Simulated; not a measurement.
Species: the arsenic ion As+. Configuration: [Ar] 3d10 4s2 4p2 (the NIST ground configuration). Method: Dirac Kohn-Sham, exchange-only PBE, spin-unpolarised, spherical densities, finite nucleus; open shells fill j = l - 1/2 first; Fermi nuclear charge, rms radius 4.0968 fm; computed with a radial shooting solver on a logarithmic mesh with Libxc functionals.

Normalised radial functions P(r) = r R(r) (large component), r in bohr:

| r | 3d5/2 |
|---|---|
| 0.003005 | 0.0000 |
| 0.003944 | 0.0000 |
| 0.005177 | 0.0001 |
| 0.006795 | 0.0002 |
| 0.00892 | 0.0003 |
| 0.01171 | 0.0007 |
| 0.01537 | 0.0016 |
| 0.02017 | 0.0034 |
| 0.02648 | 0.0072 |
| 0.03475 | 0.0150 |
| 0.04562 | 0.0303 |
| 0.05987 | 0.0594 |
| 0.07859 | 0.1120 |
| 0.1032 | 0.2011 |
| 0.1365 | 0.3451 |
| 0.1792 | 0.5417 |
| 0.2352 | 0.7794 |
| 0.3087 | 1.0127 |
| 0.4051 | 1.1712 |
| 0.5318 | 1.1880 |
| 0.698 | 1.0477 |
| 0.9162 | 0.7987 |
| 1.203 | 0.5195 |
| 1.579 | 0.2811 |
| 2.072 | 0.1211 |
| 2.72 | 0.0388 |
| 3.57 | 0.0085 |
| 4.686 | 0.0011 |
| 6.15 | 0.0001 |
| 8.073 | 0.0000 |

3d5/2: eigenvalue -48.680 eV, 0 radial nodes, <r> = 0.680 bohr, 90 % of the charge inside 1.14 bohr.

Time and hardware: the calculation behind this took 0.1 s of wall time on one thread of Intel Xeon Platinum 8375C. The host was shared with other jobs.
